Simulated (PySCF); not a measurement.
## Finite-field polarisability of Cr²⁺ (chromium, charge +2)

[Ar] 3d4, high-spin 5D determinant. Calculation: PySCF 2.14, in aug-cc-pVDZ-DK (7s6p4d2f, 59 functions); scalar relativity by spin-free X2C-1e. Frozen: [Ar]. Energy changes in a uniform field (μhartree):

```
axis  F (au)        HF       MP2      CCSD   CCSD(T)
   x  0.0077   -98.742  -103.547  -105.000  -105.229
   x  0.0154  -390.032  -407.661  -413.349  -414.168
   z  0.0071  -101.210  -107.551  -109.321  -109.661
   z  0.0142  -405.157  -430.594  -437.704  -439.071
```

By symmetry the remaining axis equals x.

Task: Derive α along x at CCSD(T) from the two fields.

Result: With ΔE = −αF²/2 − γF⁴/24, α = −(16 ΔE(F) − ΔE(2F))/(6F²) = 3.569 bohr³.

Task: And the mean polarisability at each level?

Result: The components xx, yy, zz at CCSD(T) are 3.569, 3.569, 4.349, the third axis being equal by symmetry to one of the two computed. Means: HF 3.568, MP2 3.763, CCSD 3.819, CCSD(T) 3.829 bohr³.

A double-zeta set is small for polarisabilities.
